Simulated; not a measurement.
The numbers below are computed, except where a source is named.
Ionisation ladder of polonium, from Po52+ to Po60+. Each ion is in the ground configuration listed by NIST, and IE = E(next ion) - E(this ion). Level of theory: Dirac Kohn-Sham, PBE, spin-unpolarised, spherical densities, finite nucleus; open shells fill j = l - 1/2 first; Fermi nuclear charge, rms radius 5.5628 fm (a radial shooting solver on a logarithmic mesh with Libxc functionals).

species      configuration  E (hartree)  IE, Delta-SCF (eV)  -e(HOMO) (eV)   HOMO  <r> HOMO (bohr)  IE, NIST (eV)       kind  error (eV)
Po52+    [Ar] 3d10 4s2 4p2  -20193.9625              3206.1         3170.7  4p1/2            0.323           3194     theory       +12.1
Po53+    [Ar] 3d10 4s2 4p1  -20076.1395              3277.0         3241.5  4p1/2            0.322           3268     theory        +9.0
Po54+        [Ar] 3d10 4s2  -19955.7122              3468.1         3433.1  4s1/2            0.326           3450     theory       +18.1
Po55+        [Ar] 3d10 4s1  -19828.2634              3538.4         3503.1  4s1/2            0.325           3524  semi-emp.       +14.2
Po56+            [Ar] 3d10  -19698.2282              5787.5         5712.0  3d5/2            0.152           5785     theory        +2.5
Po57+             [Ar] 3d9  -19485.5403              5939.6         5863.3  3d5/2            0.151           5930     theory        +9.6
Po58+             [Ar] 3d8  -19267.2643              6093.1         6016.1  3d5/2            0.150           6084     theory        +9.1
Po59+             [Ar] 3d7  -19043.3474              6248.0         6170.3  3d5/2            0.149           6248     theory        0.0
Po60+             [Ar] 3d6  -18813.7376              6404.3         6325.9  3d5/2            0.148           6405     theory        -0.7

Reference values: NIST Atomic Spectra Database (exp. = measured, semi-emp. = semi-empirical, theory = theoretical value adopted there). Errors are taken from the NIST values before rounding. The ionisation energy per charge of the ion left behind rises most, in proportion, at Po56+ ([Ar] 3d10), from 63.186 to 101.54 eV. Spin polarisation and multiplet splitting are left out, so open shells lie too high by an amount that depends on their filling.

Beside tabulated values, note that spin-unpolarised runs miss the spin-polarisation part of the exchange energy of open shells.

Cost: 10 timed runs behind this took 0.09 to 5.4 s of wall time each (median 0.1 s), on one thread (processor not recorded).
